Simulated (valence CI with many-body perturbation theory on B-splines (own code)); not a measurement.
## Es66+: calculated level list

Method: configuration interaction combined with many-body perturbation theory (CI+MBPT): five valence electrons over a frozen Dirac-Fock core [Ar] 3d10, a basis of 9 s, 9 p, 8 d, 6 f, 3 g, 1 h functions for each j, with the one-electron correlation potential Σ1 (screened to all orders), the two-electron term Σ2, the three-electron term Σ3, Breit, model QED; selected single and double excitations, second order for the rest (own B-spline code, finite nucleus).

The last digits are not significant, and no measured levels were compared; by estimate large intervals hold to a few tenths of a per cent, small ones and those within an open d or f shell to about a per cent. Among the levels kept, up to 540 cm⁻¹ of a level comes from second order outside the variational space, and about a tenth of that is noise between levels of different J, which matters for small intervals.

Levels 1 to 45 of 59, with energies above the lowest level, (4s^2 4p1/2^2 4p3/2) J=3/2. "Leading %" is the weight of the configuration and term that name the level; weights of strongly mixed levels are sums over their largest components and can fall short. In the jj column 3d3/2^4 stands for four electrons in 3d with j = 3/2. Lifetimes count E1, E2, E3, M1 and M2 decay at the calculated energies, and are blank where another channel may lead or the interval is too uncertain; long ones can be off by a factor of two.

| No. | Configuration | Term | J | E (eV) | Leading % | Leading jj | g | Lifetime |
| --- | --- | --- | --- | --- | --- | --- | --- | --- |
| 1 | 4s2 4p3 | 2P° | 3/2 | 0.0 | 49 | 4s^2 4p1/2^2 4p3/2 (100 %) | 1.333 |  |
| 2 | 4s2 4p2 4d | 2D | 3/2 | 246.9 | 43 | 4s^2 4p1/2^2 4d3/2 (100 %) | 0.783 | 18.2 ps |
| 3 | 4s2 4p2 4d | 2D | 5/2 | 350.4 | 35 | 4s^2 4p1/2^2 4d5/2 (99 %) | 1.194 | 965 fs |
| 4 | 4s2 4p3 | 4S° | 3/2 | 455.0 | 55 | 4s^2 4p1/2 4p3/2^2 (100 %) | 1.457 | 1.15 ns |
| 5 | 4s2 4p3 | 2D° | 5/2 | 462.7 | 99 | 4s^2 4p1/2 4p3/2^2 (99 %) | 1.189 | 3.25 ns |
| 6 | 4s2 4p3 | 2P° | 1/2 | 473.3 | 99 | 4s^2 4p1/2 4p3/2^2 (99 %) | 0.650 | 1.82 ns |
| 7 | 4s2 4p2 4f | 2F° | 5/2 | 618.6 | 41 | 4s^2 4p1/2^2 4f5/2 (99 %) | 0.846 | 1.16 ps |
| 8 | 4s 4p4 | 4P | 5/2 | 626.6 | 67 | 4s 4p1/2^2 4p3/2^2 (97 %) | 1.460 | 700 fs |
| 9 | 4s 4p4 | 2S | 1/2 | 649.9 | 62 | 4s 4p1/2^2 4p3/2^2 (94 %) | 2.022 | 288 fs |
| 10 | 4s2 4p2 4f | 2F° | 7/2 | 650.6 | 37 | 4s^2 4p1/2^2 4f7/2 (99 %) | 1.135 | 2.10 ps |
| 11 | 4s 4p4 | 2P | 3/2 | 651.7 | 46 | 4s 4p1/2^2 4p3/2^2 (89 %) | 1.177 | 155 fs |
| 12 | 4s2 4p2 4d | 4F | 5/2 | 700.0 | 46 | 4s^2 4p1/2 4p3/2 4d3/2 (99 %) | 0.959 | 25.5 ps |
| 13 | 4s2 4p2 4d | 4F | 3/2 | 701.5 | 40 | 4s^2 4p1/2 4p3/2 4d3/2 (98 %) | 0.892 | 1.49 ps |
| 14 | 4s2 4p2 4d | 4D | 1/2 | 701.5 | 80 | 4s^2 4p1/2 4p3/2 4d3/2 (99 %) | 0.190 | 25.9 ps |
| 15 | 4s2 4p2 4d | 2G | 7/2 | 708.5 | 56 | 4s^2 4p1/2 4p3/2 4d3/2 (99 %) | 1.013 | 114 ps |
| 16 | 4s2 4p2 4d | 2D | 5/2 | 731.0 | 38 | 4s^2 4p1/2 4p3/2 4d3/2 (97 %) | 1.144 | 76.1 fs |
| 17 | 4s2 4p2 4d | 2D | 3/2 | 734.6 | 35 | 4s^2 4p1/2 4p3/2 4d3/2 (91 %) | 1.189 | 52.6 fs |
| 18 | 4s2 4p2 4d | 2P | 1/2 | 735.7 | 39 | 4s^2 4p1/2 4p3/2 4d3/2 (95 %) | 1.679 | 66.4 fs |
| 19 | 4s2 4p2 4d | 4D | 7/2 | 791.7 | 48 | 4s^2 4p1/2 4p3/2 4d5/2 (100 %) | 1.305 | 318 ps |
| 20 | 4s2 4p2 4d | 2G | 9/2 | 800.8 | 65 | 4s^2 4p1/2 4p3/2 4d5/2 (100 %) | 1.179 | 8.15 ns |
| 21 | 4s2 4p2 4d | 2P | 3/2 | 802.5 | 47 | 4s^2 4p1/2 4p3/2 4d5/2 (99 %) | 1.326 | 1.28 ps |
| 22 | 4s2 4p2 4d | 2F | 5/2 | 805.4 | 38 | 4s^2 4p1/2 4p3/2 4d5/2 (99 %) | 1.108 | 1.35 ps |
| 23 | 4s2 4p2 4d | 4P | 5/2 | 819.5 | 40 | 4s^2 4p1/2 4p3/2 4d5/2 (97 %) | 1.291 | 412 fs |
| 24 | 4s2 4p2 4d | 2F | 7/2 | 822.0 | 66 | 4s^2 4p1/2 4p3/2 4d5/2 (98 %) | 1.133 | 522 fs |
| 25 | 4s2 4p2 4d | 2D | 3/2 | 825.9 | 60 | 4s^2 4p1/2 4p3/2 4d5/2 (99 %) | 0.936 | 771 fs |
| 26 | 4s2 4p2 4d | 2P | 1/2 | 827.9 | 55 | 4s^2 4p1/2 4p3/2 4d5/2 (98 %) | 1.215 | 621 fs |
| 27 | 4s 4p3 4d | 4D° | 5/2 | 870.4 | 29 | 4s 4p1/2^2 4p3/2 4d3/2 (98 %) | 1.244 | 7.73 ps |
| 28 | 4s 4p3 4d | 4D° | 3/2 | 871.2 | 29 | 4s 4p1/2^2 4p3/2 4d3/2 (98 %) | 1.252 | 2.81 ps |
| 29 | 4s 4p3 4d | 4P° | 1/2 | 871.8 | 47 | 4s 4p1/2^2 4p3/2 4d3/2 (98 %) | 2.306 | 9.75 ps |
| 30 | 4s 4p3 4d | 2F° | 7/2 | 878.7 | 25 | 4s 4p1/2^2 4p3/2 4d3/2 (97 %) | 1.224 | 7.53 ps |
| 31 | 4s 4p3 4d | 2D° | 3/2 | 892.7 | 33 | 4s 4p1/2^2 4p3/2 4d3/2 (92 %) | 1.004 | 282 fs |
| 32 | 4s 4p3 4d | 2F° | 5/2 | 900.3 | 35 | 4s 4p1/2^2 4p3/2 4d3/2 (95 %) | 0.924 | 140 fs |
| 33 | 4s 4p3 4d | 4D° | 1/2 | 901.2 | 45 | 4s 4p1/2^2 4p3/2 4d3/2 (95 %) | 0.543 | 173 fs |
| 34 | 4s2 4p3 | 2P° | 3/2 | 929.6 | 50 | 4s^2 4p3/2^3 (99 %) | 1.314 | 155 ps |
| 35 | 4s2 4p 4d2 | 4G° | 5/2 | 953.1 | 49 | 4s^2 4p1/2 4d3/2^2 (95 %) | 0.758 | 192 fs |
| 36 | 4s 4p3 4d | 4F° | 9/2 | 960.2 | 51 | 4s 4p1/2^2 4p3/2 4d5/2 (98 %) | 1.334 | 15.8 ps |
| 37 | 4s 4p3 4d | 4D° | 5/2 | 974.7 | 29 | 4s 4p1/2^2 4p3/2 4d5/2 (97 %) | 1.367 | 580 fs |
| 38 | 4s2 4p 4d2 | 2P° | 1/2 | 981.0 | 46 | 4s^2 4p1/2 4d3/2^2 (95 %) | 0.643 | 80.1 fs |
| 39 | 4s 4p3 4d | 4D° | 7/2 | 982.0 | 31 | 4s 4p1/2^2 4p3/2 4d5/2 (95 %) | 1.258 | 696 fs |
| 40 | 4s 4p3 4d | 2D° | 3/2 | 983.3 | 26 | 4s 4p1/2^2 4p3/2 4d5/2 (81 %) | 1.074 | 261 fs |
| 41 | 4s2 4p 4d2 | 2D° | 3/2 | 988.6 | 33 | 4s^2 4p1/2 4d3/2^2 (77 %) | 0.843 | 47.2 fs |
| 42 | 4s 4p3 4d | 4D° | 7/2 | 992.1 | 31 | 4s 4p1/2^2 4p3/2 4d5/2 (93 %) | 1.204 | 194 fs |
| 43 | 4s 4p3 4d | 2P° | 1/2 | 1000.0 | 49 | 4s 4p1/2^2 4p3/2 4d5/2 (98 %) | 0.708 | 728 fs |
| 44 | 4s 4p3 4d | 2P° | 3/2 | 1003.6 | 31 | 4s 4p1/2^2 4p3/2 4d5/2 (93 %) | 1.330 | 192 fs |
| 45 | 4s 4p3 4d | 2D° | 5/2 | 1007.2 | 34 | 4s 4p1/2^2 4p3/2 4d5/2 (92 %) | 1.102 | 182 fs |

The ionisation energy to 4s2 4p2 3P_0 of the next ion comes out as 4707.4 eV (NIST: 4700 ± 40 eV (theoretical)). All 59 levels together are meant to be complete up to 1089.6 eV.

Cost: the calculation behind this took 3.9 min (wall time) on one thread of Intel Xeon Platinum 8488C (Sapphire Rapids). The host was shared, so the time is rough.
